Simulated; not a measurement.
Consider the cleavage of the Si–Si bond: `O=C[SiH2][SiH2]F` + HCl → `O=C[SiH2]Cl` + `F[SiH3]`.

Program: an electronic-structure code. Geometries: PBE0-D4/def2-TZVP. ΔE: electronic, gas phase. CBS: MP2 limit from def2 TZ/QZ plus the TZ coupled-cluster correction, frozen cores. This one scheme is used for every species. DFT in def2-TZVPP. B3LYP here is the variant with VWN-RPA as its local correlation; programs differ in this. One conformer a species, not always the lowest.

```
             level  ΔE (kJ/mol)  difference from CCSD(T)/CBS
          B3LYP-D4        -96.8                          3.0
            B2PLYP       -104.5                         -4.7
               PBE        -86.2                         13.6
            r2SCAN        -97.8                          2.0
              PBE0        -91.7                          8.1
     HF/def2-TZVPP       -118.6                        -18.8
SCS-MP2/def2-TZVPP       -109.3                         -9.5
    MP2/def2-QZVPP       -110.3                        -10.5
     MP2/CBS(def2)       -111.1                        -11.3
    CCSD/CBS(def2)       -101.9                         -2.1
       CCSD(T)/CBS        -99.8                            0
```

Largest T1 diagnostic among the species: 0.015.

The D4 term adds +4.6 kJ/mol with B3LYP and +2.7 kJ/mol with PBE0; it sums over pairs of atoms, weighted by their polarisabilities, and B3LYP, whose exchange is more repulsive, gets the larger term. In def2-TZVPP, CCSD(T) changes the Hartree–Fock value by +21.6 kJ/mol (the triples alone add +2.1 kJ/mol) and MP2 changes it by +10.3 kJ/mol.

CCSD(T)/CBS has its own doubt, a few kJ/mol and more with outer-core shells, so smaller differences from it don't rank the levels.

Wall-clock times of runs on species here (2 to 10 atoms): PBE0-D4/def2-TZVPP single point (4 runs), 0.2 to 2.8 s each on 2 to 4 threads; CCSD(T)/def2-QZVPP single point (2 runs), 0.95 to 13 s each on 2 threads; PBE0-D4/def2-TZVP relaxation (4 runs), 0.65 to 33 s each on 2 to 4 threads; CCSD(T)/def2-TZVPP single point (4 runs), 0.25 s to 2.3 min each on 2 to 4 threads. They ran on Arm Neoverse V1 or Arm Neoverse V2 (where recorded). Some hosts were shared, and the program was a development build.
